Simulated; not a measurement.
Values are calculated unless marked as measured or tabulated.
Kinetic energies: the exact non-interacting value of the Kohn-Sham orbitals and orbital-free approximations, in hartree. Species: La3+ [Xe]; Mc [Rn] 5f14 6d10 7s2 7p3; Re [Xe] 4f14 5d5 6s2; Xe [Xe]; Mn+ [Ar] 3d5 4s1. Level of theory: non-relativistic Kohn-Sham, LDA (Slater exchange, Perdew-Wang correlation), spin-polarised, spherical densities, point nucleus (a radial shooting solver on a logarithmic mesh with Libxc functionals). Every spin shell is full or empty, so the densities are truly spherical. Functionals are evaluated on that one density, not self-consistently.

exact: La3+ 8212.33; Mc 43567.1; Re 15774.7; Xe 7225.10; Mn+ 1146.96
Thomas-Fermi: La3+ 7790.2; Mc 41779; Re 15025; Xe 6850.1; Mn+ 1071.0
von Weizsacker: La3+ 3268.5; Mc 13638; Re 5707.2; Xe 2924.5; Mn+ 603.88
TF + vW: La3+ 11059; Mc 55418; Re 20733; Xe 9774.6; Mn+ 1674.9
TF + vW/9: La3+ 8153.4; Mc 43295; Re 15660; Xe 7175.1; Mn+ 1138.1
TF + vW/5: La3+ 8443.9; Mc 44507; Re 16167; Xe 7435.0; Mn+ 1191.8
APBEK: La3+ 8217.6; Mc 43586; Re 15776; Xe 7232.1; Mn+ 1147.9
revAPBEK: La3+ 8231.2; Mc 43635; Re 15799; Xe 7244.4; Mn+ 1151.0
Perdew 92: La3+ 8154.1; Mc 43298; Re 15661; Xe 7175.7; Mn+ 1138.2
Thakkar: La3+ 8157.8; Mc 43185; Re 15649; Xe 7180.4; Mn+ 1142.4
Pearson: La3+ 8136.2; Mc 43244; Re 15634; Xe 7159.2; Mn+ 1131.6
LKT: La3+ 9706.1; Mc 49614; Re 18340; Xe 8567.4; Mn+ 1438.2
PG1: La3+ 9382.4; Mc 48263; Re 17775; Xe 8277.7; Mn+ 1379.1
DePristo-Kress: La3+ 8199.3; Mc 43476; Re 15738; Xe 7216.2; Mn+ 1145.9
Ernzerhof: La3+ 8174.5; Mc 43370; Re 15694; Xe 7194.1; Mn+ 1143.3

Run times: 5 timed runs behind this needed 0.14 to 0.34 s of wall time each (median 0.2 s), on one thread (processor not recorded).
